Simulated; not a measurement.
Pulling on the Ge1–H3 bond in GeH3I (SMILES [GeH3][I]) (multiplicity 1 held, fragments rigid). Energies count from the point at 1.533 Å.
Geometry at that point (charge 0, multiplicity 1):
| atom | x (Å) | y (Å) | z (Å) |
|---|---|---|---|
| Ge | -1.5135 | -0.0284 | 0.0000 |
| I | 1.0256 | 0.0192 | 0.0000 |
| H | -1.9518 | -1.2672 | -0.7897 |
| H | -1.9736 | -0.1057 | 1.4603 |
| H | -1.9992 | 1.2618 | -0.6708 |

Restricted levels (R-, RO-) in cc, def2 and unpolarised 6-31G sets keep to the state of the molecule at rest. U- levels take the lowest unrestricted solution at each point, which mixes spins at long bonds. Curves can end on different states.

Frozen-core correlation. Filled d and f shells under p-block atoms count as core.

Programs: an electronic-structure code (Gaussian orbitals). Each number belongs to the level named beside it. In def2 rows elements past Kr take small-core potentials, without spin–orbit coupling.

Question: One of these levels gives 4.057 eV for the energy at R = 4.906 Å. Which?
(A) R-HF/def2-SVP
(B) R-CCSD/def2-SVP
(C) R-CCSDT/def2-SVP
(D) U-HF/def2-SVP

Answer: B, R-CCSD/def2-SVP. The others give 7.304 (R-HF/def2-SVP), 2.941 (U-HF/def2-SVP), 3.636 (R-CCSDT/def2-SVP). At this stretch CCSD on a closed-shell reference ends too high, and R-HF far more so: the 4.057 eV reflects a failure of the method and is not the bond's true energy.

Doubts at one or more of the structures used: a restricted determinant that unrestricted orbitals would lower (R-HF/def2-SVP, R-CCSD/def2-SVP, R-CCSDT/def2-SVP); a spin-contaminated determinant (U-HF/def2-SVP); other coupled-cluster roots lie near (R-CCSD/def2-SVP, R-CCSDT/def2-SVP); T1 above 0.05 (R-CCSD/def2-SVP, R-CCSDT/def2-SVP).

The program is a code for electronic structure.
